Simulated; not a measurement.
Values are calculated unless marked as measured or tabulated.
Exchange energies: the exact (Fock) value of the Kohn-Sham orbitals and density-functional approximations, in hartree. Species: Rn3+ [Hg] 6p3; S+ [Ne] 3s2 3p3; As [Ar] 3d10 4s2 4p3. Code: a radial shooting solver on a logarithmic mesh with Libxc functionals. Model: non-relativistic Kohn-Sham, PBE, spin-polarised, spherical densities, point nucleus. Every spin shell is full or empty, so the densities are truly spherical. Functionals are evaluated on that one density, not self-consistently.

| functional | Rn3+ | S+ | As |
|---|---|---|---|
| exact | -386.539 | -24.7588 | -81.3857 |
| LDA | -372.15 | -22.785 | -76.817 |
| PBE | -385.09 | -24.623 | -81.149 |
| PW91 | -386.56 | -24.726 | -81.503 |
| OPTX | -394.04 | -24.770 | -82.131 |
| AM05 | -372.87 | -23.034 | -77.209 |
| SOGGA | -379.62 | -23.882 | -79.353 |
| B86b | -386.38 | -24.778 | -81.549 |
| G96 | -388.21 | -24.775 | -81.739 |
| APBE | -387.29 | -24.905 | -81.856 |
| SCAN | -386.61 | -24.827 | -81.655 |
| MS2 | -383.83 | -24.785 | -81.144 |
| Tao-Mo | -383.19 | -24.725 | -80.963 |
| MVS | -386.71 | -24.706 | -81.478 |

Run times: 3 timed runs behind this took 0.2 to 0.45 s of wall time each, on one thread (processor not recorded).
